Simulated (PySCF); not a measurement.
## Diatomic cations of H with the halogens

PBE0 with double-zeta basis sets in PySCF, for the lowest determinant that a PBE0 search found; no spin–orbit coupling. De refers to high-spin ground-configuration atoms (the charge goes to the atom of lower measured ionisation energy or higher electron affinity, which is not always the lowest computed limit). A positive dipole points towards H; it is taken about the centre of mass and depends on that origin.

```json
{"M": "F", "basis": "aug-pcseg-1", "charged atom": "H+", "state (unpaired electrons)": "doublet (π ↑)", "Re (Å)": "1.017", "ωe (cm⁻¹)": "2934", "De (eV)": "3.45", "μ (D)": "2.58"}
{"M": "Cl", "basis": "def2-SVP", "charged atom": "Cl+", "state (unpaired electrons)": "doublet (π ↑)", "Re (Å)": "1.329", "ωe (cm⁻¹)": "2690", "De (eV)": "4.78", "μ (D)": "1.99"}
{"M": "Br", "basis": "pcseg-1", "charged atom": "Br+", "state (unpaired electrons)": "doublet (π ↑)", "Re (Å)": "1.461", "ωe (cm⁻¹)": "2447", "De (eV)": "4.05", "μ (D)": "1.74"}
{"M": "I", "basis": "x2c-SVPall", "charged atom": "I+", "state (unpaired electrons)": "doublet (π ↑)", "Re (Å)": "1.637", "ωe (cm⁻¹)": "2243", "De (eV)": "3.32", "μ (D)": "1.27"}
{"M": "At", "basis": "cc-pVDZ/cc-pVDZ-PP", "charged atom": "At+", "state (unpaired electrons)": "doublet (π ↑)", "Re (Å)": "1.724", "ωe (cm⁻¹)": "2111", "De (eV)": "n/a", "μ (D)": "0.90"}
```

The shortest bond is that of HF⁺ (1.017 Å), the longest that of HAt⁺ (1.724 Å).

The rows differ in basis set, which adds steps of its own.

Down a group the atoms grow and get heavier, so bonds lengthen and wavenumbers fall; this series shows no clear exception.

These are scalar-relativistic numbers at best; spin–orbit coupling would shift them, the dissociation energy most. For an ion De counts to the pair picked by the measured ionisation energies or electron affinities, which need not be the lowest pair at this level. States were picked by a PBE0 search and need not be the measured ground states.
